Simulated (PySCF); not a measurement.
ClFH2O2Si. Atoms are numbered in the order given.

```xyz
7

O     -0.6543     1.6605     0.1691
Si    -0.2246     0.0811     0.2379
O     -1.5657    -0.8347     0.0948
F      0.5366    -0.1964     1.6329
Cl     1.0847    -0.4615    -1.2303
H      0.0206     2.3285     0.3376
H     -2.3845    -0.4570     0.4381
```
Charge 0, spin multiplicity 1.

The structure is a stationary point at r2SCAN-D4/def2-SVP. Other conformers were not sampled.

The numbers are results of PBE0/def2-TZVP (PySCF), not measurements.

ESP charges are fitted to the potential on shells at 1.4 to 2.0 van der Waals radii. Atomic charges (e):

```tsv
atom	IAO	ESP fit	meta-Löwdin
O1	-0.80	-0.64	-0.75
Si2	1.66	0.73	1.53
O3	-0.79	-0.60	-0.74
F4	-0.53	-0.26	-0.50
Cl5	-0.31	-0.13	-0.28
H6	0.39	0.44	0.37
H7	0.39	0.46	0.37
```

Computed Mayer and Wiberg (Löwdin basis) orders of the bonds:
```json
[
 {"bond": "O1–Si2", "Mayer": "1.24", "Wiberg": "1.70"},
 {"bond": "Si2–O3", "Mayer": "1.27", "Wiberg": "1.72"},
 {"bond": "Si2–F4", "Mayer": "1.12", "Wiberg": "1.69"},
 {"bond": "Si2–Cl5", "Mayer": "1.19", "Wiberg": "1.84"},
 {"bond": "O1–H6", "Mayer": "0.86", "Wiberg": "1.01"},
 {"bond": "O3–H7", "Mayer": "0.86", "Wiberg": "1.00"}
]
```
